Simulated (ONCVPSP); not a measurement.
## PBE ONCV dataset for tungsten (W), scalar-relativistic all-electron reference.

The input file (ONCVPSP 4.0.1):

```
# ATOM AND REFERENCE CONFIGURATION
# atsym  z   nc   nv     iexc    psfile
  W 74.00   10    4        4      upf
#
#   n    l    f
    1    0    2.00
    2    0    2.00
    2    1    6.00
    3    0    2.00
    3    1    6.00
    3    2   10.00
    4    0    2.00
    4    1    6.00
    4    2   10.00
    4    3   14.00
    5    0    2.00
    5    1    6.00
    5    2    4.00
    6    0    2.00
#
# PSEUDOPOTENTIAL AND OPTIMIZATION
# lmax
    2
#
#   l,   rc,      ep,       ncon, nbas, qcut
    0    1.70    0.00    5    8    8.20
    1    1.70    0.00    4    7    9.40
    2    1.65    0.00    4    8    6.50
#
# LOCAL POTENTIAL
# lloc, lpopt,  rc(5),   dvloc0
    4    2    1.10    1.00
#
# VANDERBILT-KLEINMAN-BYLANDER PROJECTORs
# l, nproj, debl
    0    2    0.80
    1    2    2.60
    2    2    0.80
#
# MODEL CORE CHARGE
# icmod, fcfact, rcfact
    3    3.25    1.25
#
# LOG DERIVATIVE ANALYSIS
# epsh1, epsh2, depsh
   -4.00    5.00    0.02
#
# OUTPUT GRID
# rlmax, drl
    6.00    0.01
#
# TEST CONFIGURATIONS
# ncnf
    4
# nvcnf
#   n    l    f
    4
    5    0    2.00
    5    1    6.00
    5    2    4.00
    6    0    1.00
#
    4
    5    0    2.00
    5    1    6.00
    5    2    4.00
    6    0    0.00
#
    4
    5    0    2.00
    5    1    6.00
    5    2    3.00
    6    0    0.00
#
    5
    5    0    2.00
    5    1    6.00
    5    2    4.00
    6    0    1.00
    6    1    1.00
#
```

Command:

```bash
oncvpsp.x < W.dat > W.out
```

Resulting log (shortened: citation, most of the input echo, consistency checks and plot data are left out):

```
ONCVPSP  (Optimized Norm-Conservinng Vanderbilt PSeudopotential)
scalar-relativistic version 4.0.1

#   n    l    f        energy (Ha)
    1    0    2.00    -2.5540165E+03
    2    0    2.00    -4.4081250E+02
    2    1    6.00    -3.8546869E+02
    3    0    2.00    -1.0152223E+02
    3    1    6.00    -8.5135760E+01
    3    2   10.00    -6.6302367E+01
    4    0    2.00    -2.0944040E+01
    4    1    6.00    -1.5570103E+01
    4    2   10.00    -8.7621447E+00
    4    3   14.00    -1.2203271E+00
    5    0    2.00    -2.9058909E+00
    5    1    6.00    -1.5876493E+00
    5    2    4.00    -1.6464925E-01
    6    0    2.00    -2.0995059E-01

Reference configufation results
  iterations    36
  all-electron total energy (Ha)   -1.61425134D+04

Begin loop to  construct optimized pseudo wave functions
and semi-local pseudopoentials for all angular momenta

Calculating optimized projector #   1

 for l=   0

    Fraction of norm inside rc  0.948233
    Optimizing pswf for qcut=   8.20 a_B^-1,  ecut=  33.59 Ha
    Residual kinetic energy error=  8.69D-06 Ha

    Energy error per electron        Cutoff
         Ha          eV             Ha
         0.01000     0.27211       20.64
         0.00100     0.02721       25.74
         0.00010     0.00272       29.55
         0.00001     0.00027       34.49

Calculating optimized projector #   2

 for l=   0

    Fraction of norm inside rc  0.060608
    Optimizing pswf for qcut=   8.20 a_B^-1,  ecut=  33.59 Ha
    Residual kinetic energy error=  3.37D-06 Ha

    Energy error per electron        Cutoff
         Ha          eV             Ha
         0.01000     0.27211       16.40
         0.00100     0.02721       22.89
         0.00010     0.00272       27.93
         0.00001     0.00027       31.75

   Wellstate for l =  1  n =  7
     eigenvalue =   1.0124
     asymptotic potential =   1.5124
     half-point radius =  4.6095

Calculating optimized projector #   1

 for l=   1

    Fraction of norm inside rc  0.856292
    Optimizing pswf for qcut=   9.40 a_B^-1,  ecut=  44.20 Ha
    Residual kinetic energy error=  1.15D-07 Ha

    Energy error per electron        Cutoff
         Ha          eV             Ha
         0.01000     0.27211       17.35
         0.00100     0.02721       25.40
         0.00010     0.00272       30.94
         0.00001     0.00027       35.47

Calculating optimized projector #   2

 for l=   1

    Fraction of norm inside rc  0.058585
    Optimizing pswf for qcut=   9.40 a_B^-1,  ecut=  44.20 Ha
    Residual kinetic energy error=  7.88D-08 Ha

    Energy error per electron        Cutoff
         Ha          eV             Ha
         0.01000     0.27211        8.77
         0.00100     0.02721       23.75
         0.00010     0.00272       30.66
         0.00001     0.00027       36.20

   Wellstate for l =  2  n =  6
     eigenvalue =   0.6354
     asymptotic potential =   1.1354
     half-point radius =  4.4665

Calculating optimized projector #   1

 for l=   2

    Fraction of norm inside rc  0.388696
    Optimizing pswf for qcut=   6.49 a_B^-1,  ecut=  21.07 Ha
    Residual kinetic energy error=  3.46D-06 Ha

    Energy error per electron        Cutoff
         Ha          eV             Ha
         0.01000     0.27211       10.79
         0.00100     0.02721       14.33
         0.00010     0.00272       17.21
         0.00001     0.00027       19.80

Calculating optimized projector #   2

 for l=   2

    Fraction of norm inside rc  0.147543
    Optimizing pswf for qcut=   6.49 a_B^-1,  ecut=  21.07 Ha
    Residual kinetic energy error=  2.62D-06 Ha

    Energy error per electron        Cutoff
         Ha          eV             Ha
         0.01000     0.27211       10.40
         0.00100     0.02721       14.02
         0.00010     0.00272       17.01
         0.00001     0.00027       19.54

Construct Vanderbilt / Kleinmman-Bylander projectors

B matrix Hermiticity error, ll=   0
   1   2    3.5925E-04

  Orthonormal projector coefficients  1.1301E+01  9.5259E-01

B matrix Hermiticity error, ll=   1
   1   2   -3.1348E-04

  Orthonormal projector coefficients  6.8987E+00  1.3628E+00

B matrix Hermiticity error, ll=   2
   1   2    7.3516E-05

  Orthonormal projector coefficients  2.7380E+00  5.3764E-01

Model core correction analysis
  based on d2Exc/dn_idn_j

d2excae - all-electron derivatives

   -2.864947D-02   -2.496484D-02   -1.054594D-02   -1.580830D-03
   -2.496484D-02   -2.512009D-02   -1.429828D-02   -2.556739D-03
   -1.054592D-02   -1.429828D-02   -1.789952D-02   -1.296839D-02
   -1.580716D-03   -2.556396D-03   -1.296653D-02   -2.405101D-02

d2excps - pseudofunction derivatives with no core correction

   -4.527086D-02   -3.562003D-02   -1.336969D-02   -2.890360D-03
   -3.562125D-02   -3.186718D-02   -1.627035D-02   -3.389731D-03
   -1.337012D-02   -1.627044D-02   -1.879767D-02   -1.326689D-02
   -2.890485D-03   -3.389409D-03   -1.326499D-02   -2.429561D-02

rms 2nd derivative error    6.012886E-03

rmatch, rhocmatch    0.9413   10.4976

Teter function model core charge with specified parameters

d2excps - pseudofunction derivatives with core correction

   -3.446040D-02   -2.886213D-02   -1.200028D-02   -2.018206D-03
   -2.886235D-02   -2.766139D-02   -1.544789D-02   -2.854956D-03
   -1.200038D-02   -1.544795D-02   -1.865748D-02   -1.315754D-02
   -2.018129D-03   -2.854593D-03   -1.315563D-02   -2.421622D-02

rms 2nd derivative error    2.217998E-03

Pseudoatom total energy  -68.264461

Diagnostic tests using Vanderbilt-Kleinman-Bylander pseudopotentials
  1 or more projectors used as specified by nproj input data

   l    rcore       rmatch      e in        delta e   norm test  slope test

   0   1.7019242   1.7535983  -2.9058909   0.0000060   1.0002116   1.0002027
   0   1.7019242   1.7535983  -0.2099506   0.0000047   1.0000463   1.0000350

   1   1.7019242   1.7535983  -1.5876493  -0.0000025   1.0001524   1.0001629
   1   1.7019242   1.7535983   1.0123507   0.0000351   1.0003583   1.0003583

   2   1.6517728   1.7019242  -0.1646492   0.0000046   1.0000687   1.0000884
   2   1.6517728   1.7019242   0.6353508   0.0000079   1.0002206   1.0002206

 Testing for bound ghosts
   n   l    E NL Schr. Eq   E Basis Diag.   E Cutoff

   1   0       -2.905885       -2.905882     91.33
   2   0       -0.209946       -0.160321     91.33

   2   1       -1.587652       -1.587635     77.15

   3   2       -0.164645       -0.152619    125.93

 Testing for highly-localized positive-energy ghosts
       l    <radius>/rc     E Basis Diag.   E Cutoff

       0        0.851092       11.597377     91.33  WARNING - GHOST(+)

Test configuration 0

   n   l     f        eae           eps        diff
   1   0  2.0000-2554.01648257
   2   0  2.0000 -440.81249975
   2   1  6.0000 -385.46869021
   3   0  2.0000 -101.52222840
   3   1  6.0000  -85.13576036
   3   2 10.0000  -66.30236720
   4   0  2.0000  -20.94403960
   4   1  6.0000  -15.57010256
   4   2 10.0000   -8.76214472
   4   3 14.0000   -1.22032709
   5   0  2.0000   -2.90589091   -2.90588491    6.01D-06
   5   1  6.0000   -1.58764932   -1.58765177   -2.46D-06
   5   2  4.0000   -0.16464925   -0.16464465    4.60D-06
   6   0  2.0000   -0.20995059   -0.20994584    4.74D-06

    Total energies and differences
      AE_ref= -1.61425134D+04  AE_tst= -1.61425134D+04  dif=  0.00D+00
      PS_ref= -6.82644614D+01  PS_tst= -6.82644614D+01  dif= -7.11D-14
      PSP excitation error=  7.11D-14

Test configuration 1

   n   l     f        eae           eps        diff
   1   0  2.0000-2554.29339267
   2   0  2.0000 -441.08744223
   2   1  6.0000 -385.74369191
   3   0  2.0000 -101.79738334
   3   1  6.0000  -85.41091876
   3   2 10.0000  -66.57739252
   4   0  2.0000  -21.21929772
   4   1  6.0000  -15.84531711
   4   2 10.0000   -9.03722917
   4   3 14.0000   -1.49534176
   5   0  2.0000   -3.18114191   -3.18135632   -2.14D-04
   5   1  6.0000   -1.86379527   -1.86390789   -1.13D-04
   5   2  4.0000   -0.43098130   -0.43090563    7.57D-05
   6   0  1.0000   -0.44766545   -0.44755326    1.12D-04

    Total energies and differences
      AE_ref= -1.61425134D+04  AE_tst= -1.61421869D+04  dif=  3.26D-01
      PS_ref= -6.82644614D+01  PS_tst= -6.79379236D+01  dif=  3.27D-01
      PSP excitation error= -7.58D-05

Test configuration 2

   n   l     f        eae           eps        diff
   1   0  2.0000-2554.61257383
   2   0  2.0000 -441.40399517
   2   1  6.0000 -386.06033646
   3   0  2.0000 -102.11383988
   3   1  6.0000  -85.72738216
   3   2 10.0000  -66.89373317
   4   0  2.0000  -21.53583630
   4   1  6.0000  -16.16181158
   4   2 10.0000   -9.35356450
   4   3 14.0000   -1.81143461
   5   0  2.0000   -3.49679521   -3.49751214   -7.17D-04
   5   1  6.0000   -2.17922323   -2.17957931   -3.56D-04
   5   2  4.0000   -0.73062511   -0.73031757    3.08D-04

    Total energies and differences
      AE_ref= -1.61425134D+04  AE_tst= -1.61416107D+04  dif=  9.03D-01
      PS_ref= -6.82644614D+01  PS_tst= -6.73617925D+01  dif=  9.03D-01
      PSP excitation error=  1.73D-05

Test configuration 3

   n   l     f        eae           eps        diff
   1   0  2.0000-2555.09139038
   2   0  2.0000 -441.88462466
   2   1  6.0000 -386.54100199
   3   0  2.0000 -102.59157382
   3   1  6.0000  -86.20512918
   3   2 10.0000  -67.37199265
   4   0  2.0000  -22.01305344
   4   1  6.0000  -16.63916079
   4   2 10.0000   -9.83111873
   4   3 14.0000   -2.28795387
   5   0  2.0000   -3.96754052   -3.97067776   -3.14D-03
   5   1  6.0000   -2.63955155   -2.64167421   -2.12D-03
   5   2  3.0000   -1.14320517   -1.14332060   -1.15D-04

    Total energies and differences
      AE_ref= -1.61425134D+04  AE_tst= -1.61406779D+04  dif=  1.84D+00
      PS_ref= -6.82644614D+01  PS_tst= -6.64290197D+01  dif=  1.84D+00
      PSP excitation error=  2.31D-05

Test configuration 4

   n   l     f        eae           eps        diff
   1   0  2.0000-2554.07601569
   2   0  2.0000 -440.87106178
   2   1  6.0000 -385.52723831
   3   0  2.0000 -101.58104604
   3   1  6.0000  -85.19457360
   3   2 10.0000  -66.36110867
   4   0  2.0000  -21.00298274
   4   1  6.0000  -15.62901517
   4   2 10.0000   -8.82097713
   4   3 14.0000   -1.27912843
   5   0  2.0000   -2.96494721   -2.96516877   -2.22D-04
   5   1  6.0000   -1.64686148   -1.64699073   -1.29D-04
   5   2  4.0000   -0.21676306   -0.21672709    3.60D-05
   6   0  1.0000   -0.24833294   -0.24828868    4.43D-05
   6   1  1.0000   -0.07776850   -0.07777134   -2.84D-06

    Total energies and differences
      AE_ref= -1.61425134D+04  AE_tst= -1.61423482D+04  dif=  1.65D-01
      PS_ref= -6.82644614D+01  PS_tst= -6.80992429D+01  dif=  1.65D-01
      PSP excitation error= -2.28D-05
```

The run took about 4 s on one core of a shared server CPU.
